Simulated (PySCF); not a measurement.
Screening by computed properties: pick the candidate that meets the target.

Each SMILES stands for a single optimised conformer of the isolated species (atoms past krypton carry core potentials, spin–orbit coupling is left out). Electronic properties by PySCF.

Dipoles, sizes and rotational constants follow the conformer. The torsions of the flexible species, by atom-mapped SMILES:
- `[CH3:1][SiH2:2][S:3][C@:4]12[CH2:5][C@H:6]1[CH2:7]2`: C1–Si2–S3–C4 -61°, Si2–S3–C4–C5 -95°
- `[CH3:1]/[CH:2]=[CH:3]/[CH:4]=[CH:5]\[S:6][SiH3:7]`: C2–C3–C4–C5 180°, C4–C5–S6–Si7 180°
- `[SiH3:1][S:2][C@:3]12[CH2:4][C@H:5]([CH2:6]1)[CH2:7]2`: Si1–S2–C3–C4 -179°

The conformers of `[BH3-][P@@H+](C)C1=CCCC1` aren't listed.

Task: Wanted: lowest triplet excitation (Tamm–Dancoff) below 2.7 eV (TDA CAM-B3LYP/def2-SVPD) and lowest singlet excitation below 5.3 eV (TDDFT CAM-B3LYP/def2-SVPD), at PBE0-D3(BJ)/def2-SVP geometries. Which candidate meets both?
A. `[BH3-][P@@H+](C)C1=CCCC1`
B. `C[SiH2]S[C@]12C[C@H]1C2`
C. `[O+]#[C-]->[Mo](<-[C-]#[O+])(<-[C-]#[O+])(<-[C-]#[O+])(<-[C-]#[O+])<-[O]1CCCC1`
D. `C/C=C/C=C\S[SiH3]`
E. `[SiH3]SC12CC(C1)C2`

Result: C. Computed values:
| species | lowest triplet excitation (Tamm–Dancoff) | lowest singlet excitation |
| --- | --- | --- |
| [O+]#[C-]->[Mo](<-[C-]#[O+])(<-[C-]#[O+])(<-[C-]#[O+])(<-[C-]#[O+])<-[O]1CCCC1 | 2.54 eV | 3.02 eV |
| C/C=C/C=C\S[SiH3] | 2.84 eV | 4.87 eV |
| [BH3-][P@@H+](C)C1=CCCC1 | 4.04 eV | 6.46 eV |
| [SiH3]SC12CC(C1)C2 | 5.35 eV | 5.71 eV |
| C[SiH2]S[C@]12C[C@H]1C2 | 5.50 eV | 5.91 eV |

Task: Wanted: dipole moment below 1.5 D (CAM-B3LYP/def2-SVPD) and HOMO–LUMO gap below 9.1 eV (CAM-B3LYP/def2-SVPD), at PBE0-D3(BJ)/def2-SVP geometries. Which candidate meets both?
A. `C[SiH2]S[C@]12C[C@H]1C2`
B. `C#CC#CC(F)(F)F`
C. `C/C=C/C=C\S[SiH3]`
D. `[SiH3]SC12CC(C1)C2`

Result: C. Computed values:
```csv
species,dipole moment,HOMO–LUMO gap
C/C=C/C=C\S[SiH3],0.89 D,7.31 eV
C[SiH2]S[C@]12C[C@H]1C2,1.33 D,9.32 eV
[SiH3]SC12CC(C1)C2,1.73 D,9.13 eV
C#CC#CC(F)(F)F,2.95 D,8.98 eV
```

Run times: 6 timed runs behind this (TDDFT CAM-B3LYP/def2-SVPD; inputs of 9 to 24 atoms) needed 77 s to 7.6 min of wall time each (median 2.3 min), on 1 to 2 threads of various Arm Neoverse and Intel Xeon processors. The hosts were shared with other jobs.
